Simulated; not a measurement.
Problem. The nobelium ion No6+ is in [Rn] 5f10. All-electron calculation, scalar-relativistic Kohn-Sham, PBE, spin-polarised, spherical densities, finite nucleus; Fermi nuclear charge, rms radius of each element as measured or else 0.836 A^(1/3) + 0.57 fm. Program: a radial shooting solver on a logarithmic mesh with Libxc functionals. Open shells are filled with parallel spins first. One electron is removed from 6s, 5d, 6p, 5f in turn, with full relaxation. Which removal costs least, and what does each cost?

Solution. 5f 100.78 eV; 6p 108.58 eV; 6s 153.46 eV; 5d 247.37 eV. The 5f electron leaves first.

Run times: 5 timed runs behind this needed 0.68 to 0.69 s of wall time each (median 0.69 s), on one thread (processor not recorded).
